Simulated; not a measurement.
The numbers below are computed, except where a source is named.
All-electron atom: the mercury ion Hg4+ in [Kr] 4d10 4f14 5s2 5p(1/2: 1, 3/2: 4) 5d(3/2: 4, 5/2: 5) (not the ground configuration).

Code: a radial shooting solver on a logarithmic mesh with Libxc functionals. Model: Dirac Kohn-Sham, relativistic LDA (MacDonald-Vosko exchange, VWN5 correlation), spin-unpolarised, spherical densities, finite nucleus; Fermi nuclear charge, rms radius 5.4648 fm.

Energy parts (hartree):
total: -19599.0433
kinetic: 22500.4771
electron-nucleus: -49248.5392
Hartree: 7468.7007
exchange-correlation: -319.6819

Orbitals (lengths in bohr, moments of r in powers of bohr; r(90%) holds 90 % of the orbital's charge):
orbital  occ.  eigenvalue (hartree)      <r>  r(90%)      <r^2>  small-component weight
1s1/2       2             -3030.106  0.01667  0.0305  0.0003845                9.18e-02
2s1/2       2             -538.9413  0.06954   0.109   0.005787                2.11e-02
2p1/2       2             -517.7415  0.05715  0.0954   0.004084                2.12e-02
2p3/2       4             -447.1436  0.06577   0.107   0.005267                1.88e-02
3s1/2       2             -129.4867   0.1808   0.266    0.03752                7.07e-03
3p1/2       2             -119.8274   0.1710   0.258    0.03412                7.03e-03
3p3/2       4             -104.1732   0.1868   0.279    0.04050                6.33e-03
3d3/2       4             -88.02356   0.1624   0.253    0.03095                6.22e-03
3d5/2       6             -84.64856   0.1672   0.259    0.03269                6.04e-03
4s1/2       2             -30.00632   0.4004   0.575     0.1812                2.42e-03
4p1/2       2             -25.84534   0.4021   0.584     0.1842                2.32e-03
4p3/2       4             -22.05326   0.4363   0.633     0.2164                2.05e-03
4d3/2       4             -15.20446   0.4429   0.661     0.2268                1.86e-03
4d5/2       6             -14.49316   0.4540   0.677     0.2381                1.78e-03
5s1/2       2              -6.26046   0.8962    1.28     0.9002                6.37e-04
4f5/2       6              -5.63467   0.4777   0.763     0.2748                1.42e-03
4f7/2       8              -5.47998   0.4842   0.774     0.2825                1.39e-03
5p1/2       1              -4.86050   0.9592    1.38      1.037                5.56e-04
5p3/2       4              -4.16299    1.048    1.51      1.239                4.74e-04
5d3/2       4              -2.21055    1.303    1.95      1.949                3.06e-04
5d5/2       5              -2.12576    1.341    2.00      2.063                2.90e-04

The highest occupied level is 5d5/2 at -57.845 eV. Summed over all electrons, <r^2> = 34.41 bohr^2, which gives a Langevin (diamagnetic) susceptibility term of -27.3 x 10^-6 cm^3/mol. The density falls to 0.001 e/bohr^3 at r = 3.07 bohr.

The calculation behind this took 0.21 s of wall time on one thread (processor not recorded).
